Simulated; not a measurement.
Isolated molecules relaxed with PBE0-D4/def2-TZVP; ΔE leaves out vibrations. CCSD(T)/CBS is the MP2 limit (def2-TZVPP, def2-QZVPP) plus CCSD(T) − MP2 in def2-TZVPP, frozen cores. This one scheme is used for every species. Functionals use def2-TZVPP. Each species was taken in one conformer, which may not be the lowest.

Reaction (hydrogenolysis of the Si–O bond): `CC(Cl)[SiH2]O` + H₂ → `CC([SiH3])Cl` + H₂O

`CC(Cl)[SiH2]O`:

Cartesian coordinates in Å:
```
C 0.778 0.251 -1.476
C 0.037 -0.526 -0.412
Cl 1.148 -1.705 0.396
Si -0.664 0.529 0.987
O -1.345 -0.408 2.151
H 1.208 -0.414 -2.228
H 1.585 0.845 -1.043
H 0.085 0.931 -1.980
H -0.748 -1.142 -0.856
H -1.750 1.397 0.468
H 0.461 1.356 1.500
H -0.794 -1.115 2.493
```

H₂:

Z-matrix (Å, degrees):
```
H
H 1 0.746
```

`CC([SiH3])Cl`:

Z-matrix (Å, degrees):
```
C
C 1 1.514
H 1 1.092 2 111.1
H 1 1.092 2 111.2 3 120.6
H 1 1.094 2 109.7 3 -119.7
Si 2 1.890 1 114.3 3 -178.0
Cl 2 1.802 1 110.2 3 -57.9
H 2 1.092 1 110.4 3 57.7
H 6 1.490 2 108.9 1 -59.7
H 6 1.484 2 108.8 1 59.4
H 6 1.483 2 110.0 1 -179.6
```

H₂O:

```xyz
3

O    -0.377   -0.090    0.033
H     0.207    0.234    0.721
H     0.170   -0.143   -0.754
```

| level | ΔE (kJ/mol) |
| --- | --- |
| LDA (SPW92) | 75.4 |
| BLYP | 72.2 |
| MP2/def2-SVP | 69.1 |
| MP2/CBS(def2) | 82.0 |

**Question.** What does CCSD(T)/CBS give? (Estimate.)

**Answer.** Computed: +75.7 kJ/mol. The listed levels differ from it by -0.3, -3.5, -6.6, 6.3 kJ/mol.

Largest T1 diagnostic among the species: 0.010.

In def2-TZVPP, CCSD(T) changes the Hartree–Fock value by +4.3 kJ/mol (the triples alone add +2.4 kJ/mol) and MP2 changes it by +10.7 kJ/mol. Leaving LDA and LC-ωPBE aside and taking each functional with its dispersion term where it has one, the values, not all of them listed here, spread over 11.8 kJ/mol, from HSE06-D4 to r2SCAN-D4. LDA lies +6.9 kJ/mol from PBE without D4.

CCSD(T)/CBS has its own doubt, a few kJ/mol and more with outer-core shells, so smaller differences from it don't rank the levels.

Wall times of runs on species here (2 to 12 atoms): CCSD(T)/def2-QZVPP single point (2 runs), 0.15 to 1.4 s each on 2 threads; PBE0-D4/def2-TZVPP single point (4 runs), 0.05 to 3.3 s each on 2 to 4 threads; LC-wPBE/def2-TZVPP single point (2 runs), 2.5 to 2.7 s each on 4 threads; PBE0-D4/def2-TZVP relaxation (4 runs), 0.15 to 33 s each on 2 to 4 threads; MP2/def2-QZVPP single point (2 runs), 20 to 33 s each on 4 threads; PBE0-D4/def2-TZVP vibrational analysis (4 runs), 0.15 s to 3.5 min each on 2 to 4 threads. They ran on Arm Neoverse V1 or Arm Neoverse V2 (where recorded). Some hosts were shared, and the program was a development build.
